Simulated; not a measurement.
Bk4+, 93 electrons, occupied as [Xe] 4f14 5d10 5f7 6s1 6p6 7p1 (not the ground configuration).

Method: scalar-relativistic Kohn-Sham, BP86, spin-polarised, spherical densities, finite nucleus; open shells are filled with parallel spins first (spin-orbit coupling, left out, can overturn this in heavy ions); Fermi nuclear charge, rms radius 5.82 fm (estimated from 0.836 A^(1/3) + 0.57 fm); computed with a radial shooting solver on a logarithmic mesh with Libxc functionals.

Energy parts (hartree):
| part | energy |
|---|---|
| total | -32045.7151 |
| kinetic | 38538.4552 |
| electron-nucleus | -81718.9098 |
| Hartree | 11655.8391 |
| exchange-correlation | -521.0996 |

Orbitals (lengths in bohr, moments of r in powers of bohr; <r^-3> diverges for s and p1/2):
| orbital | occ. | eigenvalue (hartree) | <r^-3> | <r^2> | <1/r> |
|---|---|---|---|---|---|
| 1s up | 1 | -4855.539 | - | 0.0002247 | 135.3 |
| 1s down | 1 | -4855.535 | - | 0.0002247 | 135.3 |
| 2s up | 1 | -928.4429 | - | 0.003332 | 31.93 |
| 2s down | 1 | -928.4397 | - | 0.003332 | 31.93 |
| 2p up | 3 | -756.9582 | 59710 | 0.003068 | 25.86 |
| 2p down | 3 | -756.9550 | 59710 | 0.003068 | 25.86 |
| 3s up | 1 | -239.8957 | - | 0.02136 | 11.71 |
| 3s down | 1 | -239.8579 | - | 0.02135 | 11.71 |
| 3p up | 3 | -192.8664 | 14790 | 0.02340 | 10.02 |
| 3p down | 3 | -192.8266 | 14790 | 0.02340 | 10.02 |
| 3d up | 5 | -155.2301 | 1561 | 0.01958 | 9.236 |
| 3d down | 5 | -155.1984 | 1562 | 0.01958 | 9.237 |
| 4s up | 1 | -64.46221 | - | 0.09740 | 5.129 |
| 4s down | 1 | -64.43627 | - | 0.09741 | 5.128 |
| 4p up | 3 | -49.12445 | 4000 | 0.1153 | 4.449 |
| 4p down | 3 | -49.10207 | 3999 | 0.1153 | 4.448 |
| 4d up | 5 | -34.80532 | 389.1 | 0.1250 | 4.016 |
| 4d down | 5 | -34.78038 | 389.0 | 0.1249 | 4.016 |
| 4f up | 7 | -20.06011 | 88.92 | 0.1203 | 3.678 |
| 4f down | 7 | -20.02240 | 88.91 | 0.1201 | 3.678 |
| 5s up | 1 | -16.21203 | - | 0.4043 | 2.352 |
| 5s down | 1 | -16.09517 | - | 0.4019 | 2.362 |
| 5p up | 3 | -11.35293 | 1003 | 0.5175 | 2.013 |
| 5p down | 3 | -11.20327 | 1014 | 0.5137 | 2.023 |
| 5d up | 5 | -6.53054 | 81.72 | 0.6989 | 1.691 |
| 5d down | 5 | -6.35043 | 82.95 | 0.6936 | 1.701 |
| 6s up | 1 | -3.90291 | - | 1.815 | 1.040 |
| 6s down | 0 | -3.71956 | - | 1.859 | 1.026 |
| 6p up | 3 | -2.64044 | 189.7 | 2.629 | 0.8461 |
| 6p down | 3 | -2.50171 | 177.3 | 2.729 | 0.8256 |
| 5f up | 7 | -2.09397 | 10.53 | 1.376 | 1.204 |
| 5f down | 0 | -1.90283 | 10.43 | 1.431 | 1.194 |
| 6d up | 0 | -1.46172 | 10.85 | 4.818 | 0.6154 |
| 6d down | 0 | -1.37986 | 9.863 | 5.035 | 0.5967 |
| 7s up | 0 | -1.34737 | - | 8.315 | 0.4662 |
| 7s down | 0 | -1.28406 | - | 8.528 | 0.4624 |
| 7p up | 1 | -1.02690 | 40.98 | 12.03 | 0.3842 |

The highest occupied level is 7p up at -27.943 eV. The configuration is held as typed, so some empty levels lie below it. Summed over all electrons, <r^2> = 54.64 bohr^2, which gives a Langevin (diamagnetic) susceptibility term of -43.3 x 10^-6 cm^3/mol. Spin moment in Bohr magnetons: 9. The electron density at the nucleus is 1.055e+07 e/bohr^3 (large components only).

The calculation behind this took 0.35 s of wall time on one thread (processor not recorded).
